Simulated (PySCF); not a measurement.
C5H9BO2.
Z-matrix (Å and degrees, PBE0-D3(BJ)/def2-SVP geometry), rows numbered from 1:
```
C 
C   1  1.5165
C   2  1.4980  1  114.75
C   3  1.4077  2  121.57  1   166.82
C   4  1.3878  3  116.66  2  -164.36
O   5  1.2718  4  123.97  3   -13.27
B   6  1.5246  5  117.99  4   -14.56
O   3  1.2709  2  117.15  1   -10.94
H   1  1.0985  2  111.14  3    57.41
H   1  1.0990  2  110.36  3   177.79
H   1  1.0995  2  111.22  3   -62.09
H   2  1.1062  1  110.80  3  -119.38
H   2  1.1022  1  111.82  3   123.94
H   4  1.0887  3  120.98  2     1.37
H   5  1.1006  4  120.55  3   162.95
H   7  1.2110  6  109.29  5   154.39
H   7  1.2245  6  107.94  5   -77.64
```

Computed with PySCF at B3LYP/def2-SVPD, non-relativistic, on one gas-phase PBE0-D3(BJ)/def2-SVP geometry that isn't relaxed in the solvent. The solvent is an IEF-PCM continuum (van der Waals radii × 1.2), and excitations are vertical TDDFT with non-equilibrium linear response and a frozen core. The model holds no explicit solvent molecules, cavitation or dispersion.

Gas-phase singlets (H = HOMO, L = LUMO):

```
state  E (eV)  λ (nm)      f  leading configurations
   S1   3.680     337  0.032                 H→L 96%
   S2   4.987     249  0.001               H-2→L 99%
   S3   5.420     229  0.161               H-1→L 90%
   S4   6.094     203  0.013               H→L+1 96%
   S5   6.255     198  0.075               H-3→L 91%
```

Problem. How does the list change in benzene (ε = 2.271)?

Solution. 
| state | E (eV) | λ (nm) | f | leading configurations | change by rank (eV) |
| --- | --- | --- | --- | --- | --- |
| S1 | 3.830 | 324 | 0.061 | H→L 96% | +0.150 |
| S2 | 5.027 | 247 | 0.001 | H-2→L 99% | +0.040 |
| S3 | 5.477 | 226 | 0.219 | H-1→L 94% | +0.057 |
| S4 | 6.276 | 198 | 0.023 | H→L+1 96% | +0.182 |
| S5 | 6.415 | 193 | 0.064 | H-3→L 90% | +0.160 |

Problem. The ground-state energy changes by -0.130 eV from gas to benzene. By how much does the total energy of gas-phase S1 change?

Solution. E(S1) = E(S0) + excitation energy, so it changes by -0.130 + 0.150 = +0.020 eV: it isn't lowered at all, while the ground state is. This is the vertical state, with the slow part of the continuum still set for S0.

Problem. How do the frontier levels move from gas to benzene?

Solution. 
```csv
orbital,gas (eV),solvent (eV),change (eV),"Löwdin shares, gas","Löwdin shares, solvent"
LUMO+2,0.63,0.77,+0.14,"C4 21 %, C5 16 %, C3 14 %, H14 8 %","C4 23 %, C5 16 %, C3 15 %, O6 7 %"
LUMO+1,0.06,0.25,+0.19,"C2 16 %, C4 12 %, C1 10 %, H13 9 %","B7 14 %, C2 13 %, C4 11 %, C1 10 %"
LUMO,-2.32,-2.23,+0.09,"C3 25 %, C5 25 %, O8 15 %, O6 14 %","C3 25 %, C5 25 %, O8 15 %, O6 14 %"
HOMO,-6.82,-6.86,-0.04,"C4 19 %, O6 18 %, B7 15 %, O8 14 %","C4 22 %, O6 18 %, O8 14 %, B7 12 %"
HOMO-1,-8.33,-8.39,-0.06,"B7 23 %, C4 18 %, H16 14 %, C5 9 %","B7 25 %, C4 15 %, H16 14 %, H17 11 %"
HOMO-2,-8.76,-8.71,+0.05,"O6 28 %, O8 28 %, C4 8 %, C5 8 %","O8 27 %, O6 26 %, C4 9 %, C5 8 %"
HOMO-3,-9.60,-9.71,-0.11,"B7 31 %, H16 18 %, H17 14 %, O8 10 %","B7 26 %, H16 16 %, H17 9 %, O8 9 %"
```

The HOMO–LUMO gap goes from 4.50 to 4.63 eV.

Cost: of two timed runs behind this (TDDFT B3LYP/def2-SVPD; inputs of 17 atoms), the shorter took 33 s of wall time and the longer 1.9 min, on one thread of Arm Neoverse V2. The hosts were shared with other jobs.
